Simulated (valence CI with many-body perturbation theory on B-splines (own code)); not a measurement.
E1 transitions of Lr XXI

Calculated by valence CI with perturbative core correlation (CI+MBPT): five valence electrons over a frozen Dirac-Fock core [Xe] 4f14 5d10, radial functions for each j: 7 s, 7 p, 7 d, 7 f, 4 g, 2 h, with the one-electron correlation potential Σ1 (screened to all orders), the two-electron term Σ2, the three-electron term Σ3, Breit, model QED; selected single and double excitations, second order for the rest, scaled by the run's own slope (own B-spline code, finite nucleus).

No measured levels were compared; by estimate terms of the open shell hold to a few per cent of their energy, and close levels can change places. Among the levels kept, up to 1500 cm⁻¹ of a level comes from second order outside the variational space, and about a tenth of that is noise between levels of different J, which matters for small intervals.

Lines 201 to 250 of 525 in falling wavelength, among levels below 288460 cm⁻¹, chosen from the strongest by gf and those to the six lowest levels. Wavelengths and rates use the calculated energies, so an error of 2000 cm⁻¹ moves a line at 537.1 Å by 1.1 % and its rate by three times that or more. Electric multipoles are in the length gauge, E1 and E2 with the static RPA response of the core. Weak lines are less certain than strong ones. Lines between different terms over intervals too small for the method are left out, as are lines whose strength nearly cancels. Where a level lies close to another of its J and parity, the split of strength between their lines is uncertain. The highest levels of a list are the least certain.

Levels are named by their leading jj configuration (3d3/2^4 stands for four electrons in 3d with j = 3/2), which in mixed levels can hold well under half, so a name can repeat and another be missing. Letters in brackets count levels of one name in rising energy.

| λ vac (Å) | Upper | Lower | A (s⁻¹) | S (a.u.) with core polarisation | S without |
| --- | --- | --- | --- | --- | --- |
| 537.1 | (5f5/2^2 5f7/2^2 6s) J=11/2 [h] | (5f5/2 5f7/2^2 6s^2) J=9/2 [a] | 2.46e+06 | 2.26e-03 | 3.28e-03 |
| 536.8 | (5f5/2^3 5f7/2 6s) J=9/2 [a] | (5f5/2^3 6s^2) J=9/2 | 6.63e+05 | 5.06e-04 | 7.38e-04 |
| 536.7 | (5f5/2^2 5f7/2^2 6s) J=9/2 [l] | (5f5/2 5f7/2^2 6s^2) J=11/2 [a] | 1.30e+06 | 9.91e-04 | 1.44e-03 |
| 535.4 | (5f5/2^2 5f7/2^2 6s) J=15/2 [e] | (5f5/2 5f7/2^2 6s^2) J=15/2 | 3.94e+06 | 4.77e-03 | 6.93e-03 |
| 534.4 | (5f5/2^2 5f7/2^2 6s) J=7/2 [k] | (5f5/2 5f7/2^2 6s^2) J=5/2 [a] | 1.69e+06 | 1.02e-03 | 1.49e-03 |
| 534.2 | (5f5/2^2 5f7/2^2 6s) J=11/2 [e] | (5f5/2^2 5f7/2 6s^2) J=11/2 [b] | 2.39e+06 | 2.16e-03 | 3.10e-03 |
| 533.7 | (5f5/2^2 5f7/2^2 6s) J=17/2 [e] | (5f5/2 5f7/2^2 6s^2) J=15/2 | 7.95e+06 | 1.07e-02 | 1.56e-02 |
| 532.7 | (5f5/2^3 5f7/2 6s) J=7/2 [d] | (5f5/2^2 5f7/2 6s^2) J=9/2 [a] | 1.30e+06 | 7.74e-04 | 1.13e-03 |
| 532.1 | (5f5/2^2 5f7/2^2 6s) J=9/2 [c] | (5f5/2^2 5f7/2 6s^2) J=9/2 [a] | 2.60e+05 | 1.93e-04 | 2.77e-04 |
| 531.8 | (5f5/2^2 5f7/2^2 6s) J=11/2 [f] | (5f5/2 5f7/2^2 6s^2) J=13/2 [a] | 1.02e+06 | 9.05e-04 | 1.32e-03 |
| 531.4 | (5f5/2^2 5f7/2^2 6s) J=9/2 [n] | (5f5/2 5f7/2^2 6s^2) J=11/2 [b] | 1.85e+06 | 1.37e-03 | 2.01e-03 |
| 531.0 | (5f5/2 5f7/2^3 6s) J=15/2 [a] | (5f5/2 5f7/2^2 6s^2) J=13/2 [a] | 9.33e+05 | 1.10e-03 | 1.63e-03 |
| 529.8 | (5f5/2^2 5f7/2^2 6s) J=13/2 [e] | (5f5/2^2 5f7/2 6s^2) J=11/2 [b] | 2.37e+06 | 2.43e-03 | 3.54e-03 |
| 529.7 | (5f5/2^2 5f7/2^2 6s) J=11/2 [f] | (5f5/2^2 5f7/2 6s^2) J=9/2 [b] | 2.86e+06 | 2.52e-03 | 3.66e-03 |
| 529.7 | (5f5/2^2 5f7/2^2 6s) J=9/2 [n] | (5f5/2 5f7/2^2 6s^2) J=7/2 [b] | 4.33e+06 | 3.18e-03 | 4.63e-03 |
| 526.4 | (5f5/2^2 5f7/2^2 6s) J=9/2 [n] | (5f5/2 5f7/2^2 6s^2) J=9/2 [b] | 1.21e+06 | 8.73e-04 | 1.26e-03 |
| 525.8 | (5f5/2^3 5f7/2 6s) J=9/2 [c] | (5f5/2^2 5f7/2 6s^2) J=11/2 [a] | 4.13e+05 | 2.96e-04 | 4.34e-04 |
| 525.0 | (5f5/2^2 5f7/2^2 6s) J=13/2 [h] | (5f5/2 5f7/2^2 6s^2) J=13/2 [b] | 1.32e+06 | 1.32e-03 | 1.92e-03 |
| 524.6 | (5f5/2 5f7/2^3 6s) J=7/2 [a] | (5f5/2 5f7/2^2 6s^2) J=7/2 [a] | 2.14e+06 | 1.22e-03 | 1.78e-03 |
| 524.3 | (5f5/2^3 5f7/2 6s) J=3/2 [b] | (5f5/2^3 6s^2) J=3/2 | 1.53e+06 | 4.35e-04 | 6.30e-04 |
| 523.0 | (5f5/2^2 5f7/2^2 6s) J=11/2 [g] | (5f5/2^2 5f7/2 6s^2) J=9/2 [b] | 6.33e+06 | 5.36e-03 | 7.78e-03 |
| 522.8 | (5f5/2 5f7/2^3 6s) J=5/2 [b] | (5f5/2 5f7/2^2 6s^2) J=5/2 [a] | 2.15e+06 | 9.08e-04 | 1.33e-03 |
| 522.7 | (5f5/2^3 6s 6p1/2) J=9/2 [b] | (5f5/2 5f7/2^2 6s^2) J=11/2 [b] | 1.91e+06 | 1.35e-03 | 1.95e-03 |
| 522.1 | (5f5/2^2 5f7/2^2 6s) J=5/2 [e] | (5f5/2^2 5f7/2 6s^2) J=7/2 [b] | 3.27e+06 | 1.38e-03 | 2.02e-03 |
| 522.1 | (5f5/2 5f7/2^3 6s) J=7/2 [c] | (5f5/2 5f7/2^2 6s^2) J=9/2 [b] | 1.96e+06 | 1.10e-03 | 1.59e-03 |
| 521.4 | (5f5/2^2 5f7/2^2 6s) J=7/2 [g] | (5f5/2^2 5f7/2 6s^2) J=9/2 [b] | 2.48e+06 | 1.39e-03 | 2.00e-03 |
| 519.9 | (5f5/2^3 6s 6p1/2) J=11/2 | (5f5/2 5f7/2^2 6s^2) J=9/2 [a] | 9.52e+05 | 7.92e-04 | 1.15e-03 |
| 519.4 | (5f5/2^3 5f7/2 6s) J=13/2 [c] | (5f5/2^2 5f7/2 6s^2) J=11/2 [a] | 3.54e+05 | 3.43e-04 | 5.02e-04 |
| 519.1 | (5f5/2^3 6s 6p1/2) J=9/2 [a] | (5f5/2^2 5f7/2 6s^2) J=7/2 [b] | 1.22e+06 | 8.43e-04 | 1.23e-03 |
| 518.9 | (5f5/2^2 5f7/2^2 6s) J=5/2 [j] | (5f5/2 5f7/2^2 6s^2) J=7/2 [a] | 5.44e+06 | 2.25e-03 | 3.28e-03 |
| 518.3 | (5f5/2^2 5f7/2^2 6s) J=11/2 [c] | (5f5/2^2 5f7/2 6s^2) J=9/2 [a] | 1.95e+06 | 1.61e-03 | 2.34e-03 |
| 516.1 | (5f5/2^3 5f7/2 6s) J=5/2 [d] | (5f5/2^3 6s^2) J=3/2 | 1.00e+07 | 4.07e-03 | 5.88e-03 |
| 515.6 | (5f5/2 5f7/2^3 6s) J=9/2 [d] | (5f5/2 5f7/2^2 6s^2) J=7/2 [b] | 2.23e+06 | 1.51e-03 | 2.21e-03 |
| 515.4 | (5f5/2^2 5f7/2^2 6s) J=15/2 [d] | (5f5/2^2 5f7/2 6s^2) J=15/2 | 9.32e+05 | 1.01e-03 | 1.48e-03 |
| 514.5 | (5f5/2^2 5f7/2^2 6s) J=9/2 [e] | (5f5/2^2 5f7/2 6s^2) J=7/2 [a] | 3.08e+06 | 2.07e-03 | 3.02e-03 |
| 514.4 | (5f5/2 5f7/2^3 6s) J=9/2 [a] | (5f5/2 5f7/2^2 6s^2) J=9/2 [a] | 1.60e+06 | 1.08e-03 | 1.57e-03 |
| 514.1 | (5f5/2^2 5f7/2^2 6s) J=7/2 [h] | (5f5/2^2 5f7/2 6s^2) J=9/2 [b] | 4.40e+06 | 2.36e-03 | 3.41e-03 |
| 513.8 | (5f5/2^2 5f7/2^2 6s) J=9/2 [g] | (5f5/2^2 5f7/2 6s^2) J=7/2 [b] | 1.91e+06 | 1.28e-03 | 1.86e-03 |
| 513.7 | (5f5/2^2 5f7/2^2 6s) J=5/2 [a] | (5f5/2^3 6s^2) J=5/2 | 1.88e+06 | 7.56e-04 | 1.10e-03 |
| 513.7 | (5f5/2 5f7/2^3 6s) J=13/2 [a] | (5f5/2 5f7/2^2 6s^2) J=13/2 [a] | 9.48e+05 | 8.88e-04 | 1.28e-03 |
| 513.6 | (5f5/2^2 5f7/2^2 6s) J=13/2 [g] | (5f5/2 5f7/2^2 6s^2) J=11/2 [a] | 1.72e+06 | 1.61e-03 | 2.35e-03 |
| 512.4 | (5f5/2 5f7/2^3 6s) J=9/2 [d] | (5f5/2 5f7/2^2 6s^2) J=9/2 [b] | 2.86e+06 | 1.90e-03 | 2.76e-03 |
| 512.4 | (5f5/2^2 5f7/2^2 6s) J=9/2 [m] | (5f5/2 5f7/2^2 6s^2) J=7/2 [a] | 2.47e+06 | 1.64e-03 | 2.39e-03 |
| 511.9 | (5f5/2^3 5f7/2 6s) J=7/2 [d] | (5f5/2^3 6s^2) J=5/2 | 4.15e+06 | 2.20e-03 | 3.17e-03 |
| 510.1 | (5f5/2^3 5f7/2 6s) J=3/2 [c] | (5f5/2^3 6s^2) J=3/2 | 6.56e+05 | 1.72e-04 | 2.53e-04 |
| 509.5 | (5f5/2^2 5f7/2^2 6s) J=11/2 [j] | (5f5/2 5f7/2^2 6s^2) J=9/2 [a] | 9.49e+06 | 7.43e-03 | 1.08e-02 |
| 508.8 | (5f5/2 5f7/2^3 6s) J=3/2 [b] | (5f5/2 5f7/2^2 6s^2) J=3/2 [a] | 4.16e+06 | 1.08e-03 | 1.59e-03 |
| 508.1 | (5f5/2^2 5f7/2^2 6s) J=15/2 [f] | (5f5/2 5f7/2^2 6s^2) J=15/2 | 1.70e+06 | 1.76e-03 | 2.53e-03 |
| 507.3 | (5f5/2^2 5f7/2^2 6s) J=13/2 [g] | (5f5/2 5f7/2^2 6s^2) J=15/2 | 2.77e+06 | 2.50e-03 | 3.63e-03 |
| 507.2 | (5f5/2^2 5f7/2^2 6s) J=9/2 [m] | (5f5/2 5f7/2^2 6s^2) J=9/2 [a] | 1.82e+06 | 1.18e-03 | 1.70e-03 |

Time and hardware: the run behind this needed 30 min on one thread of Intel Xeon at 2.3 GHz. The host was shared with other jobs.
